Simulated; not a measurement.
Reaction (substitution at a C–Se bond): `[CH3][GeH2][Se]C` + `[SiH3][GeH2][SH]` → `C[S][GeH2][SiH3]` + `[CH3][GeH2][SeH]`

Calculated with an electronic-structure code (gas phase, PBE0-D4/def2-TZVP geometries, no zero-point term in ΔE). CBS: MP2 limit from def2 TZ/QZ plus the TZ coupled-cluster correction, frozen cores. Functionals use def2-TZVPP. B3LYP here is the variant with VWN-RPA as its local correlation; programs differ in this. For Ge, Se outer-core shells are correlated without core-valence functions, which leaves a few kJ/mol of doubt a bond. Scalar relativity is left out up to krypton. Each species was taken in one conformer, which may not be the lowest.

`[CH3][GeH2][Se]C`:

```xyz
12

C     0.145    0.280   -1.822
Ge    1.250   -0.270   -0.310
Se    0.001   -1.503    1.255
C    -1.185   -0.048    1.805
H    -0.673    0.917   -1.482
H     0.746    0.841   -2.541
H    -0.273   -0.599   -2.313
H     1.834    0.971    0.399
H     2.387   -1.203   -0.757
H    -1.815   -0.447    2.599
H    -0.605    0.788    2.191
H    -1.813    0.273    0.976
```

`[SiH3][GeH2][SH]`:

Cartesian coordinates in Å:
```
Si -0.106 -1.206 -1.038
Ge 0.051 0.847 0.153
S 0.116 0.301 2.317
H 1.074 -2.054 -0.729
H -0.141 -0.923 -2.497
H -1.347 -1.919 -0.644
H -1.165 1.757 -0.106
H 1.326 1.630 -0.213
H 0.193 1.568 2.757
```

`C[S][GeH2][SiH3]`:

```xyz
12

C    -1.126    0.957   -1.552
S    -0.003   -0.419   -1.917
Ge    1.319   -0.296   -0.136
Si    0.090   -0.856    1.828
H    -1.678    0.792   -0.627
H    -1.836    1.008   -2.377
H    -0.585    1.903   -1.496
H     1.902    1.130   -0.050
H     2.457   -1.296   -0.402
H    -0.311   -2.285    1.769
H    -1.134   -0.014    1.908
H     0.905   -0.622    3.051
```

`[CH3][GeH2][SeH]`:

```xyz
9

C    -0.023   -1.250   -0.215
Ge    0.599    0.535    0.258
Se   -0.809    2.188   -0.675
H    -1.022   -1.418    0.188
H    -0.060   -1.352   -1.300
H     0.653   -2.004    0.193
H     1.979    0.838   -0.349
H     0.651    0.714    1.787
H    -1.969    1.750    0.113
```

| level | ΔE (kcal/mol) | difference from CCSD(T)/CBS |
| --- | --- | --- |
| PBE-D4 | 0.4 | -0.6 |
| r2SCAN-D4 | 0.6 | -0.4 |
| PBE0-D4 | 0.5 | -0.5 |
| B3LYP-D4 | 0.8 | -0.2 |
| ωB97X-V | 0.8 | -0.2 |
| ωB97M-V | 0.8 | -0.2 |
| B2PLYP | 1.3 | 0.3 |
| PBE | 0.6 | -0.4 |
| r2SCAN | 0.6 | -0.4 |
| PBE0 | 0.6 | -0.4 |
| B3LYP | 1.0 | 0.0 |
| HF/def2-TZVPP | 1.2 | 0.2 |
| MP2/def2-TZVPP | 1.9 | 0.9 |
| SCS-MP2/def2-TZVPP | 1.9 | 0.9 |
| CCSD/def2-TZVPP | 1.7 | 0.7 |
| CCSD(T)/def2-TZVPP | 1.7 | 0.7 |
| HF/def2-QZVPP | 1.2 | 0.2 |
| MP2/def2-QZVPP | 1.5 | 0.5 |
| SCS-MP2/def2-QZVPP | 1.5 | 0.5 |
| HF/CBS(def2) | 1.2 | 0.2 |
| MP2/CBS(def2) | 1.2 | 0.2 |
| CCSD/CBS(def2) | 1.1 | 0.1 |
| CCSD(T)/CBS | 1.0 | 0 |

Largest T1 diagnostic among the species: 0.012.

CCSD(T)/CBS has its own doubt, a few kJ/mol and more with outer-core shells, so smaller differences from it don't rank the levels.

Wall times of runs on species here (9 to 12 atoms): PBE-D4/def2-TZVPP single point (4 runs), 1.2 to 5.5 s each; r2SCAN-D4/def2-TZVPP single point (4 runs), 2.1 to 11 s each; wB97X-V/def2-TZVPP single point (4 runs), 3.6 to 19 s each; wB97M-V/def2-TZVPP single point (4 runs), 5 to 26 s each; PBE0-D4/def2-TZVP relaxation (4 runs), 8 to 59 s each; PBE0-D4/def2-TZVP vibrational analysis (3 runs), 64 s to 7.1 min each. They ran on 2 to 4 threads of Intel Xeon Platinum 8259CL or Intel Xeon at 2.8 GHz (where recorded). Some hosts were shared, so the times are rough. The program was a development build.
